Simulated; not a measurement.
The numbers below are computed, except where a source is named.
All-electron atom: Po4+ in [Xe] 4f14 5d10 7s2 (not the ground configuration). Level of theory: scalar-relativistic Kohn-Sham, SCAN, spin-unpolarised, spherical densities, finite nucleus; meta-GGA in the generalised Kohn-Sham scheme; Fermi nuclear charge, rms radius 5.5628 fm (a radial shooting solver on a logarithmic mesh with Libxc functionals).

Unscreened Slater integrals over Kohn-Sham orbitals (cm^-1).

integral    value
F0(7s,7s)   54743
F0(7s,5d)   70456
G2(7s,5d)  4280.0
F0(7s,5p)   71726
G1(7s,5p)  2593.0
F0(7s,5s)   72352
G0(7s,5s)  1638.7
F0(5d,5d)  174240
F2(5d,5d)   92419
F4(5d,5d)   62373
F0(5d,5p)  190900
F2(5d,5p)   98583
G1(5d,5p)  121410
G3(5d,5p)   76103
F0(5d,5s)  198770
G2(5d,5s)   83264
F0(5p,5p)  214810
F2(5p,5p)  116280
F0(5p,5s)  227190
G1(5p,5s)  151980
F0(5s,5s)  242870

Time and hardware: the run behind this took 0.16 s (wall time) on one thread (processor not recorded).
